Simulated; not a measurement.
Program: an electronic-structure code.

Input file:

```yaml
crystal:
  periodic: [false, false, false]
  atoms:
    - { symbol: Si, position_ang: [-0.275749, -0.177647, 0.266681] }
    - { symbol: O, position_ang: [-0.356383, -0.734245, 1.874362] }
    - { symbol: Si, position_ang: [-1.336603, 0.218601, 2.921028] }
    - { symbol: H, position_ang: [-2.731281, 0.289109, 2.484933] }
    - { symbol: H, position_ang: [-1.288474, -0.465888, 4.205608] }
    - { symbol: H, position_ang: [-0.838223, 1.581794, 3.095293] }
    - { symbol: F, position_ang: [1.290378, 0.122598, -0.109422] }
    - { symbol: O, position_ang: [-1.167102, 1.264497, 0.103359] }
    - { symbol: Si, position_ang: [-2.449618, 1.198581, -1.043016] }
    - { symbol: H, position_ang: [-3.456504, 0.19069, -0.71045] }
    - { symbol: H, position_ang: [-3.074217, 2.512845, -0.98354] }
    - { symbol: H, position_ang: [-1.989164, 0.957085, -2.409314] }
    - { symbol: O, position_ang: [-0.876204, -1.362832, -0.799253] }
    - { symbol: Si, position_ang: [-1.459672, -2.792734, -0.038603] }
    - { symbol: H, position_ang: [-0.419591, -3.528842, 0.677953] }
    - { symbol: H, position_ang: [-2.562527, -2.534221, 0.887225] }
    - { symbol: H, position_ang: [-1.955767, -3.622492, -1.127743] }
magnetization:
  spin_polarized: true
  initial_magnetization: 1
basis:
  gaussian: { orbitals: STO-3G }
hamiltonian:
  xc: pbe
  dispersion: d4
md:
  timestep: 1.0
  n_steps: 25
  ensemble: nve
  temperature: 2000.0
  initial_velocities: maxwell_boltzmann
  seed: 223596
```

Run as:

```bash
$ dft run input.yaml --threads 1 --pin off --max-ram 2048MiB --backend cpu --events-out ev --progress --plain --runs-dir out
```

Does this input run?

The input was rejected before any iteration.

```
Error: a molecule whose nuclei and cores have a total charge of 98 cannot have a net charge of 0 together with 1 unpaired electrons
```

Time and hardware: the PBE-D4/STO-3G dynamics run behind this (17 atoms in its input) lasted 0.03 s of wall time on one thread of Arm Neoverse V2. The host was shared, and the program was a development build.
